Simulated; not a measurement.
Someone proposes this structure and relaxes it. SiI3, start shape: trigonal planar.

```xyz
4

Si     0.0000     0.0000     0.0000
I      2.5478     0.0000     0.0000
I     -1.2739     2.2064     0.0000
I     -1.2739    -2.2064     0.0000
```
Charge 0, spin multiplicity 2.

Calculation: PBE0-D3(BJ)/def2-TZVP with def2 ECPs, unrestricted as run.

After 4 energy evaluations the energy has fallen by 0.46 kcal/mol and the intended bonds are there, in a shape that is trigonal planar. The end point (D3h): first-order saddle, 604i cm⁻¹. The lowest imaginary mode moves mainly Si1. The symmetry of the start probably held the run here.
Displaced along the imaginary mode, the structure relaxes by a further 18.9 kcal/mol and now the bonds are those of the previous point, in a shape that is pyramidal, angles summing to 332° (now against before: I–Si 2.44 against 2.51 Å; sorted bond angles differing by up to 9°). The end point (C3v): minimum.

Final geometry:
Distances (Å): Si1–I2 2.443, Si1–I3 2.443, Si1–I4 2.443; angles (°): I2–Si1–I3 110.7, I2–Si1–I4 110.7, I3–Si1–I4 110.7.

At the end point <S²> = 0.76. Spin–orbit coupling is left out, which matters for heavy atoms. Bonds are judged by distance (1.2 times the sum of covalent radii, 1.32 for bridging hydrogen, 1.5 where pieces are held stiffly; atoms across a flat four-ring of two O, N, S or halogen bridges, and doubly bridged s-block atoms, are not joined).
